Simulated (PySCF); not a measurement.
A PySCF script (with the pyscf-properties extension) for the NMR shieldings of SMILES [GeH3][C@@H](F)[SiH3], CH₇FGeSi, on a GFN2-xTB geometry:

```python
import basis_set_exchange as bse
import numpy as np
from pyscf import gto, dft
from pyscf.prop import nmr

atoms = """
F     0.044116   -1.805453    0.607459
C     0.031607   -0.706461   -0.263097
Si   -1.675541    0.152854   -0.145158
Ge    1.596385    0.394487    0.248275
H     0.179215   -1.129778   -1.261522
H    -1.674827    1.205307   -1.163600
H    -1.822799    0.710614    1.198828
H    -2.698828   -0.857189   -0.409792
H     1.413669    0.946717    1.623427
H     1.776042    1.533204   -0.704477
H     2.836385   -0.441632    0.243694
"""
names = dict.fromkeys(["F", "C", "Si", "Ge", "H"], "pcSseg-1")
basis = {el: gto.basis.parse(bse.get_basis(n, elements=[el], fmt="nwchem")) for el, n in names.items()}
mol = gto.M(atom=atoms, basis=basis, charge=0, verbose=0)
mf = dft.RKS(mol, xc="PBE0")
mf.grids.level = 2
mf.grids.alignment = dft.numint.BLKSIZE   # the property module wants whole blocks of grid points
mf.conv_tol = 1e-9
mf.kernel()

calc = nmr.RKS(mf)   # GIAO
C = mf.mo_coeff
Co = C[:, mf.mo_occ > 0]
resp = mf.gen_response(singlet=True, hermi=2)
def vind(x):   # induced exchange potential for any number of trial vectors
    d = np.einsum("pi,xij,qj->xpq", C, 2 * x.reshape(-1, C.shape[1], Co.shape[1]), Co, optimize=True)
    return np.einsum("xpq,pi,qj->xij", resp(d - d.transpose(0, 2, 1)), C, Co, optimize=True).ravel()
mo1, _ = nmr.rhf.solve_mo1(calc, with_cphf=vind)
sigma = calc.kernel(mo1)
for i, s in enumerate(sigma):   # ppm
    w = np.linalg.eigvalsh((s + s.T) / 2)
    print("%2d %-2s iso %8.1f  s11 %8.1f  s22 %8.1f  s33 %8.1f" % (i, mol.atom_pure_symbol(i), w.mean(), *w))
```

Problem. What are the results?

Solution. 
```
 0 F  iso    464.1  s11    425.4  s22    457.0  s33    510.0
 1 C  iso    104.9  s11     44.1  s22     75.6  s33    195.1
 2 Si iso    419.3  s11    379.9  s22    417.6  s33    460.5
 3 Ge iso   1564.2  s11   1457.9  s22   1552.8  s33   1682.0
 4 H  iso     26.1  s11     23.4  s22     25.8  s33     29.0
 5 H  iso     27.8  s11     24.4  s22     26.2  s33     32.9
 6 H  iso     27.6  s11     24.0  s22     26.9  s33     31.9
 7 H  iso     27.4  s11     23.8  s22     25.3  s33     33.0
 8 H  iso     28.0  s11     21.5  s22     23.5  s33     38.9
 9 H  iso     28.0  s11     21.5  s22     22.9  s33     39.7
10 H  iso     27.8  s11     21.3  s22     22.5  s33     39.5
```

These numbers come from an equivalent density-fitted implementation of the same equations, which agrees with the script to about 0.01 ppm for H and up to a few tenths of a ppm for heavy atoms, so last digits may differ.

Relativistic effects, spin–orbit coupling among them, are left out; they matter for Ge and for the light atoms bonded to it.

Size and cost of the density-fitted run: 134 basis functions, 18 s wall time on 1 thread of an Intel Xeon Platinum 8259CL, shared host; peak memory 0.78 GiB.
